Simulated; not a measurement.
Minus the highest occupied eigenvalue as an estimate of the ionisation energy, Sm to Sm19+. The LB94 potential has the -1/r tail that LDA and GGA lack but no energy functional. All-electron calculation, scalar-relativistic Kohn-Sham, LB94 model potential, spin-polarised, spherical densities, finite nucleus; open shells are filled with parallel spins first (spin-orbit coupling, left out, can overturn this in heavy ions); Fermi nuclear charge, rms radius 5.0819 fm. Program: a radial shooting solver on a logarithmic mesh with Libxc functionals.

species          configuration     HOMO  -e(HOMO) (eV)  <r> (bohr)  IE, NIST (eV)       kind
Sm                [Xe] 4f6 6s2  6s down          6.197        4.09          5.644       exp.
Sm+               [Xe] 4f6 6s1    6s up         12.449        3.64          11.08  semi-emp.
Sm2+                  [Xe] 4f6    4f up         24.960       0.949           23.6  semi-emp.
Sm3+                  [Xe] 4f5    4f up         42.731       0.878           41.6  semi-emp.
Sm4+                  [Xe] 4f4    4f up         62.855       0.827           62.7  semi-emp.
Sm5+                  [Xe] 4f3    4f up         85.008       0.786             87     theory
Sm6+     [Kr] 4d10 4f4 5s2 5p4    4f up         96.096       0.804            103     theory
Sm7+     [Kr] 4d10 4f4 5s2 5p3    4f up         113.92       0.793            118     theory
Sm8+     [Kr] 4d10 4f4 5s2 5p2    4f up         132.34       0.783            141     theory
Sm9+     [Kr] 4d10 4f4 5s2 5p1    4f up         151.49       0.773            158     theory
Sm10+        [Kr] 4d10 4f4 5s2    4f up         171.45       0.763            179     theory
Sm11+        [Kr] 4d10 4f3 5s2    4f up         198.96       0.735            208     theory
Sm12+        [Kr] 4d10 4f2 5s2    4f up         227.95       0.709            237     theory
Sm13+        [Kr] 4d10 4f1 5s2    4f up         258.32       0.687            257     theory
Sm14+        [Kr] 4d10 4f1 5s1    4f up         282.31       0.679            276     theory
Sm15+            [Kr] 4d10 4f1    4f up         307.21       0.674          306.5  semi-emp.
Sm16+                [Kr] 4d10       4d         475.21       0.624            474     theory
Sm17+                 [Kr] 4d9  4d down         510.23       0.616            506     theory
Sm18+                 [Kr] 4d8  4d down         545.94       0.608            543     theory
Sm19+                 [Kr] 4d7  4d down         582.32       0.601            581     theory

Reference values: NIST Atomic Spectra Database (exp. = measured, semi-emp. = semi-empirical, theory = theoretical value adopted there). Open shells are spherical and high-spin; term and fine-structure splittings are not resolved. Spin-orbit splitting is averaged out at the scalar-relativistic level.

Time and hardware: 20 timed runs behind this took 0.26 to 7.2 s of wall time each (median 0.48 s), on one thread (processor not recorded).
